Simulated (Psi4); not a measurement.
Ni (SMILES [Ni]), triplet.

Psi4 was given this input:
```
memory 2 GB

molecule {
0 3
Ni    0.00000000    0.00000000    0.00000000
}

set {
  basis aug-cc-pvdz
  reference uks
}

energy('tpss')
print_variables()
```

Task: What does this run give for the dipole moment, <S^2>, total energy, number of basis functions?

Result: 
The dipole moment is 0.00 D and the <S^2> is 2.002. The total energy comes out as -1508.3426 Eh and the number of basis functions is 59.

These values belong to the state on which the SCF converged, which isn't shown to be the lowest.
